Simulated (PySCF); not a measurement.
Si(F)2(Cl)(vinyl) (C2H3ClF2Si), SMILES [Si](C=C)(F)(F)Cl. Heavy atoms are numbered as in [CH2:1]=[CH:2][Si:3]([F:4])([F:5])[Cl:6]. Hydrogens are named by the atom that carries them.

The structure is a stationary point at B3LYP-D3(BJ)/def2-SVP. One conformer was computed; it need not be the lowest.

All values below come from PySCF with HF/def2-TZVP.

ESP charges are fitted to the potential on shells at 1.4 to 2.0 van der Waals radii. Atomic charges (e), one atom of each kind:

```
atom      Löwdin  Mulliken    IAO  meta-Löwdin  ESP fit
--------  ------  --------  -----  -----------  -------
C1 (CH2)   -0.15     -0.21  -0.20        -0.14      [?]
C2 (CH)    -0.30     -0.38  -0.52        -0.43    -0.34
Si3        -0.12      1.21   1.76         1.61     0.71
F4         -0.03     -0.39  -0.58        -0.55      [?]
Cl6         0.24     -0.28  -0.34        -0.31    -0.16
H on C1     0.13      0.16   0.15         0.12     0.19
H on C2     0.14      0.14   0.16         0.13      [?]
```

Problem. What belongs in the gaps? (Estimate from the structure and the level; the computed values follow.)

Solution. 
- C1 (CH2), ESP fit: -0.27
- F4, ESP fit: -0.26
- H on C2, ESP fit: 0.20

Problem. Give the Mayer and Wiberg (Löwdin basis) orders of the bonds. (An estimate is asked for; the answer gives what the named calculation found.)

Solution. 
| bond | Mayer | Wiberg |
|---|---|---|
| C1–C2 | 1.90 | 2.19 |
| C2–Si3 | 1.04 | 1.10 |
| Si3–F4 | 0.99 | 1.61 |
| Si3–F5 | 1.00 | 1.62 |
| Si3–Cl6 | 1.12 | 1.80 |
